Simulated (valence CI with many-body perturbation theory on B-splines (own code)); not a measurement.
## Sg LXXV: electric-dipole lines

Computed by valence CI with perturbative core correlation (CI+MBPT): four valence electrons over a frozen Dirac-Fock core [Ar] 3d10, a basis of 11 s, 11 p, 9 d, 7 f, 5 g, 2 h, 1 i functions for each j, with the one-electron correlation potential Σ1 (screened to all orders), the two-electron term Σ2, the three-electron term Σ3, Breit, model QED; selected single and double excitations, second order for the rest (own B-spline code, finite nucleus).

No measured spectrum was set against this ion. As an estimate, large intervals hold to a few tenths of a per cent, small ones and those within an open d or f shell to about a per cent.

Lines 101 to 150 of 268 in falling wavelength, among levels below 2057.7 eV, chosen from the strongest by gf and those to the six lowest levels. Wavelengths and rates use the calculated energies. Electric multipoles are in the length gauge, E1 and E2 with the static RPA response of the core. Weak lines are less certain than strong ones. Lines between different terms over intervals too small for the method are left out, as are lines whose strength nearly cancels. The highest levels of a list are the least certain.

Levels are named by their leading jj configuration (3d3/2^4 stands for four electrons in 3d with j = 3/2), which in mixed levels can hold well under half, so a name can repeat and another be missing. Letters in brackets count levels of one name in rising energy.

| λ vac (Å) | Upper | Lower | A (s⁻¹) | log gf | Branch % |
| --- | --- | --- | --- | --- | --- |
| 29.76 | (4s 4p1/2 4p3/2 4d5/2) J=3 [d] | (4s 4p1/2 4p3/2^2) J=2 [b] | 1.96e+12 | 0.26 | 14.4 |
| 29.70 | (4s 4p1/2 4p3/2 4d5/2) J=4 [b] | (4s 4p1/2 4p3/2^2) J=3 | 8.95e+11 | 0.03 | 27.8 |
| 29.69 | (4s^2 4p3/2 4d5/2) J=1 | (4s^2 4p3/2^2) J=0 | 1.80e+12 | -0.15 | 84.2 |
| 29.68 | (4s^2 4p1/2 4d5/2) J=2 | (4s^2 4p1/2 4p3/2) J=1 | 1.64e+12 | 0.03 | 88.2 |
| 29.66 | (4s 4p1/2 4p3/2 4d5/2) J=2 [c] | (4s 4p1/2 4p3/2^2) J=1 [a] | 1.02e+12 | -0.17 | 7.8 |
| 29.61 | (4s 4p1/2 4p3/2 4d5/2) J=2 [d] | (4s 4p1/2 4p3/2^2) J=1 [b] | 1.91e+12 | 0.10 | 11.3 |
| 29.56 | (4s 4p1/2 4p3/2 4d5/2) J=2 [b] | (4s 4p1/2 4p3/2^2) J=3 | 3.26e+11 | -0.67 | 6.4 |
| 29.56 | (4s 4p1/2 4p3/2 4d5/2) J=2 [d] | (4s 4p1/2 4p3/2^2) J=2 [b] | 2.34e+11 | -0.82 | 1.4 |
| 29.53 | (4s 4p1/2 4p3/2 4d5/2) J=1 [b] | (4s 4p1/2 4p3/2^2) J=0 | 9.95e+11 | -0.41 | 13.2 |
| 29.45 | (4s 4p1/2 4p3/2 4d5/2) J=3 [a] | (4s 4p1/2 4p3/2^2) J=2 [a] | 1.82e+12 | 0.22 | 73.0 |
| 29.33 | (4s 4p1/2 4p3/2 4d5/2) J=2 [d] | (4s 4p1/2 4p3/2^2) J=1 [a] | 7.54e+11 | -0.31 | 4.5 |
| 29.33 | (4s^2 4p3/2^2) J=2 | (4s^2 4p1/2 4d3/2) J=2 | 5.44e+09 | -2.46 | 12.5 |
| 29.18 | (4s 4p1/2^2 4f5/2) J=2 | (4s 4p1/2^2 4d3/2) J=2 | 1.26e+11 | -1.10 | 2.6 |
| 29.06 | (4s 4p1/2 4p3/2 4d5/2) J=3 [d] | (4s 4p1/2^2 4f5/2) J=2 | 5.35e+11 | -0.32 | 3.9 |
| 28.99 | (4s 4p1/2 4p3/2 4d5/2) J=4 [c] | (4s 4p1/2 4p3/2^2) J=3 | 1.54e+12 | 0.24 | 15.1 |
| 28.99 | (4s^2 4p3/2 4d5/2) J=3 | (4s^2 4p3/2^2) J=2 | 3.01e+12 | 0.42 | 94.2 |
| 28.96 | (4s 4p1/2 4p3/2 4d5/2) J=3 [b] | (4s 4p1/2 4p3/2^2) J=2 [a] | 5.01e+11 | -0.36 | 11.9 |
| 28.90 | (4s 4p1/2^2 4d5/2) J=2 | (4s 4p1/2^2 4p3/2) J=2 | 2.17e+11 | -0.87 | 13.1 |
| 28.83 | (4s 4p1/2 4p3/2 4d5/2) J=1 [a] | (4s 4p1/2 4p3/2^2) J=2 [a] | 2.22e+11 | -1.08 | 10.3 |
| 28.77 | (4s 4p1/2^2 4f5/2) J=3 | (4s 4p1/2^2 4d3/2) J=2 | 1.10e+12 | -0.02 | 77.3 |
| 28.70 | (4s 4p1/2^2 4f5/2) J=2 | (4s 4p1/2^2 4d3/2) J=1 | 8.98e+11 | -0.26 | 18.3 |
| 28.63 | (4s^2 4p1/2 4f5/2) J=3 | (4s^2 4p1/2 4d3/2) J=2 | 1.17e+12 | 0.00 | 98.0 |
| 28.58 | (4s^2 4p3/2 4d5/2) J=1 | (4s^2 4p3/2^2) J=2 | 2.06e+11 | -1.12 | 9.6 |
| 28.22 | (4s 4p1/2 4p3/2 4d5/2) J=3 [c] | (4s 4p1/2 4p3/2^2) J=2 [a] | 6.27e+11 | -0.28 | 3.8 |
| 28.05 | (4s 4p1/2 4p3/2^2) J=2 [b] | (4s 4p1/2^2 4d3/2) J=1 | 3.03e+11 | -0.75 | 2.2 |
| 27.95 | (4s 4p1/2 4p3/2 4d5/2) J=3 [d] | (4s 4p1/2 4p3/2^2) J=3 | 1.51e+11 | -0.91 | 1.1 |
| 27.82 | (4s^2 4p1/2 4f5/2) J=2 | (4s^2 4p1/2 4d3/2) J=2 | 1.64e+11 | -1.02 | 14.6 |
| 25.90 | (4s^2 4p3/2^2) J=2 | (4s 4p1/2^2 4p3/2) J=1 | 4.63e+07 | -4.63 | 0.1 |
| 25.76 | (4s^2 4p1/2 4f7/2) J=3 | (4s^2 4p1/2 4d3/2) J=2 | 1.14e+07 | -5.10 | 0.0 |
| 25.05 | (4s^2 4p3/2^2) J=0 | (4s 4p1/2^2 4p3/2) J=1 | 4.18e+09 | -3.41 | 51.6 |
| 24.73 | (4s^2 4p1/2 4f5/2) J=2 | (4s 4p1/2^2 4p3/2) J=1 | 9.00e+10 | -1.38 | 8.0 |
| 24.72 | (4s^2 4p3/2^2) J=2 | (4s 4p1/2^2 4p3/2) J=2 | 1.67e+09 | -3.12 | 3.8 |
| 24.22 | (4s^2 4p1/2 4f5/2) J=3 | (4s 4p1/2^2 4p3/2) J=2 | 6.30e+08 | -3.41 | 0.1 |
| 23.64 | (4s^2 4p1/2 4f5/2) J=2 | (4s 4p1/2^2 4p3/2) J=2 | 1.73e+05 | -7.14 | 0.0 |
| 22.13 | (4s^2 4p1/2 4f7/2) J=3 | (4s 4p1/2^2 4p3/2) J=2 | 4.27e+08 | -3.66 | 0.1 |
| 15.03 | (4p1/2^2 4p3/2^2) J=2 | (4s^2 4p1/2 4d3/2) J=2 | 3.34e+08 | -4.25 | 0.0 |
| 14.43 | (4s 4p1/2 4p3/2^2) J=2 [a] | (4s^2 4p1/2 4p3/2) J=2 | 3.42e+10 | -2.27 | 0.9 |
| 14.41 | (4s 4p1/2 4p3/2 4d5/2) J=2 [a] | (4s^2 4p1/2 4d5/2) J=2 | 2.19e+12 | -0.47 | 60.9 |
| 14.39 | (4s 4p1/2 4p3/2 4d3/2) J=1 [a] | (4s^2 4p1/2 4d3/2) J=2 | 1.68e+11 | -1.81 | 35.0 |
| 14.37 | (4s 4p1/2 4p3/2 4d3/2) J=2 [a] | (4s^2 4p1/2 4d3/2) J=2 | 5.96e+11 | -1.03 | 18.2 |
| 14.32 | (4s 4p1/2 4p3/2^2) J=2 [a] | (4s^2 4p1/2 4p3/2) J=1 | 3.92e+12 | -0.22 | 98.9 |
| 14.30 | (4s 4p1/2 4p3/2 4d3/2) J=3 [a] | (4s^2 4p1/2 4d3/2) J=2 | 3.11e+11 | -1.18 | 42.0 |
| 14.19 | (4s 4p1/2 4p3/2 4d5/2) J=3 [b] | (4s^2 4p1/2 4d5/2) J=3 | 2.47e+12 | -0.28 | 58.8 |
| 14.19 | (4s 4p1/2 4p3/2^2) J=3 | (4s^2 4p1/2 4p3/2) J=2 | 3.10e+12 | -0.18 | 97.4 |
| 14.12 | (4s 4p1/2 4p3/2 4d5/2) J=4 [b] | (4s^2 4p1/2 4d5/2) J=3 | 2.22e+12 | -0.22 | 68.9 |
| 14.09 | (4s 4p1/2 4p3/2 4d5/2) J=2 [b] | (4s^2 4p1/2 4d5/2) J=3 | 2.44e+12 | -0.44 | 48.1 |
| 14.08 | (4p1/2^2 4p3/2^2) J=2 | (4s 4p1/2^2 4p3/2) J=1 | 7.56e+12 | 0.05 | 54.7 |
| 14.01 | (4s 4p1/2 4p3/2 4d5/2) J=3 [c] | (4s^2 4p1/2 4d5/2) J=3 | 4.61e+11 | -1.02 | 2.8 |
| 13.99 | (4p1/2^2 4p3/2 4d3/2) J=2 | (4s 4p1/2^2 4d3/2) J=2 | 2.53e+12 | -0.43 | 41.9 |
| 13.97 | (4s 4p1/2 4p3/2 4d5/2) J=3 [c] | (4s^2 4p1/2 4d5/2) J=2 | 1.49e+13 | 0.48 | 91.0 |

(1) How does gf follow from A for the line at 13.99 Å?

Results:

(1) gf = 1.4992 × (2J+1)_upper × A / σ², with σ = 7147096 cm⁻¹ and 2J+1 = 5: gf = 0.372.

The calculation behind this took 3 min of wall time on one thread of Arm Neoverse V2. The host was shared, so the time is rough.
